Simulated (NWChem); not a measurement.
```
          SMILES  formula  geometry optimised at
-  -------------  -------  ---------------------
A  [OH][Mg][NH2]   MgNH3O          PBE0/def2-SVP
B         N[Te]O   NH3TeO          PBE0/def2-SVP
C        CC[Se]F  C2H5FSe          PBE0/def2-SVP
D  [NH2][Cd][OH]   CdNH3O          PBE0/def2-SVP
```

Question: Rank by vertical ionisation energy (ΔSCF), lowest first, as NWChem gives it at PBE/def2-SVP; def2 core potentials past Kr. Flexible species stand in one conformer each, which need not be the lowest.

Answer: B (8.18 eV), A (8.38 eV), C (8.62 eV), D (8.88 eV)
